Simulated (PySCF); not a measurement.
Screening by computed properties: pick the candidate that meets the target.

Each SMILES stands for a single optimised conformer of the isolated species (atoms past krypton carry core potentials, spin–orbit coupling is left out); the electronic structure was computed with PySCF and density fitting.

The conformers computed, where there is a choice (atom-mapped SMILES and torsion angles):
- `[N:1]#[C:2][GeH2:3][PH2:4]`: H–P4–Ge3–C2 165°, H–P4–Ge3–C2 72°
- `[CH3:1][C:2](=[O:3])[NH:4][CH:5]1[SiH2:6][CH2:7][SiH2:8]1`: C1–C2–N4–C5 -179°, C2–N4–C5–Si6 19°
- `[O:1]=[C:2]([Cl:3])[C:4]([F:5])([F:6])[F:7]`: O1–C2–C4–F5 -127°
- `[OH:1][SiH:2]([SiH3:3])[SiH3:4]`: H–O1–Si2–Si3 -178°
- `[NH2:1][CH2:2][C:3]#[C:4][C@@H:5]1[CH2:6][C@@H:7]1[F:8]`: H–N1–C2–C3 -58°, H–N1–C2–C3 57°
- `[CH2:1]=[CH:2][CH2:3][N:4]([SiH3:5])[GeH3:6]`: C1–C2–C3–N4 120°, C2–C3–N4–Si5 -70°
- `[CH3:1]/[N:2]=[CH:3]/[GeH2:4][C:5]([F:6])([F:7])[F:8]`: N2–C3–Ge4–C5 112°, C3–Ge4–C5–F6 60°

Question: Wanted: electronic spatial extent ⟨r²⟩ about the centre of nuclear charge above 1590 bohr² (CAM-B3LYP/def2-SVPD) and dipole moment above 2 D (CAM-B3LYP/def2-SVPD), at PBE0-D3(BJ)/def2-SVP geometries. Which candidate meets both?
A. `[SiH3][N](CC=C)[GeH3]`
B. `NCC#C[C@@H]1C[C@@H]1F`
C. `C/N=[CH]/[GeH2][C](F)(F)F`
D. `N#[C][GeH2][PH2]`
E. `CC(=O)NC1[SiH2]C[SiH2]1`
F. `O[SiH]([SiH3])[SiH3]`
G. `FC(F)(C(Cl)=O)F`

Answer: C. Computed values:
| species | electronic spatial extent ⟨r²⟩ about the centre of nuclear charge | dipole moment |
| --- | --- | --- |
| N#[C][GeH2][PH2] | 684 bohr² | 4.31 D |
| FC(F)(C(Cl)=O)F | 767 bohr² | 0.93 D |
| O[SiH]([SiH3])[SiH3] | 896 bohr² | 1.19 D |
| NCC#C[C@@H]1C[C@@H]1F | 1340 bohr² | 2.57 D |
| [SiH3][N](CC=C)[GeH3] | 1407 bohr² | 0.77 D |
| CC(=O)NC1[SiH2]C[SiH2]1 | 1574 bohr² | 3.53 D |
| C/N=[CH]/[GeH2][C](F)(F)F | 1606 bohr² | 2.85 D |

Question: Wanted: vertical ionisation energy below 9.4 eV (ΔSCF CAM-B3LYP/def2-SVPD) and HOMO–LUMO gap below 9.2 eV (CAM-B3LYP/def2-SVPD), at PBE0-D3(BJ)/def2-SVP geometries. Which candidate meets both?
A. `CC(=O)NC1[SiH2]C[SiH2]1`
B. `N#[C][GeH2][PH2]`
C. `C=CC[N]([SiH3])[GeH3]`
D. `[I][Cd][I]`
E. `O[SiH]([SiH3])[SiH3]`

Answer: C. Computed values:
```
                species  vertical ionisation energy  HOMO–LUMO gap
  C=CC[N]([SiH3])[GeH3]                     8.61 eV        9.01 eV
CC(=O)NC1[SiH2]C[SiH2]1                     9.18 eV        9.34 eV
   O[SiH]([SiH3])[SiH3]                     9.63 eV        9.11 eV
             [I][Cd][I]                     9.82 eV        7.36 eV
       N#[C][GeH2][PH2]                    10.38 eV        9.56 eV
```

Question: Wanted: smallest rotational constant between 0.8 GHz and 1 GHz (PBE0-D3(BJ)/def2-SVP) and HOMO energy above -9.2 eV (CAM-B3LYP/def2-SVPD), at PBE0-D3(BJ)/def2-SVP geometries. Which candidate meets both?
A. `CC(=O)NC1[SiH2]C[SiH2]1`
B. `N#[C][GeH2][PH2]`
C. `[SiH3][SiH]([SiH3])O`
D. `O=C(Cl)C(F)(F)F`
E. `NCC#C[C@@H]1C[C@@H]1F`

Answer: E. Computed values:
| species | smallest rotational constant | HOMO energy |
| --- | --- | --- |
| CC(=O)NC1[SiH2]C[SiH2]1 | 0.753 GHz | -8.58 eV |
| NCC#C[C@@H]1C[C@@H]1F | 0.851 GHz | -8.32 eV |
| [SiH3][SiH]([SiH3])O | 1.416 GHz | -8.93 eV |
| O=C(Cl)C(F)(F)F | 1.480 GHz | -11.14 eV |
| N#[C][GeH2][PH2] | 1.651 GHz | -9.48 eV |

Question: Wanted: static isotropic polarisability below 80 au (CAM-B3LYP/def2-SVPD) and lowest triplet excitation (Tamm–Dancoff) above 4.2 eV (TDA CAM-B3LYP/def2-SVPD), at PBE0-D3(BJ)/def2-SVP geometries. Which candidate meets both?
A. `C=CC[N]([SiH3])[GeH3]`
B. `[I][Cd][I]`
C. `N#[C][GeH2][PH2]`
D. `C[CH2][In]([CH2]C)[N](C)C`
E. `[SiH3][SiH]([SiH3])O`

Answer: C. Computed values:
```csv
species,static isotropic polarisability,lowest triplet excitation (Tamm–Dancoff)
N#[C][GeH2][PH2],73.4 au,5.32 eV
[SiH3][SiH]([SiH3])O,94.3 au,5.18 eV
C=CC[N]([SiH3])[GeH3],102.7 au,4.36 eV
[I][Cd][I],106.6 au,3.94 eV
C[CH2][In]([CH2]C)[N](C)C,124.1 au,3.56 eV
```

Wall time of the runs: PBE0-D3(BJ)/def2-SVP geometry optimisation (5 runs, 7 to 19 atoms), 25 s to 5.4 min each; TDDFT CAM-B3LYP/def2-SVPD (9 runs, 3 to 24 atoms), 23 s to 13 min each. They ran on one thread of various Arm Neoverse and Intel Xeon processors (where recorded). Each time covers all that its run computed. Some hosts were shared, so the times are rough.
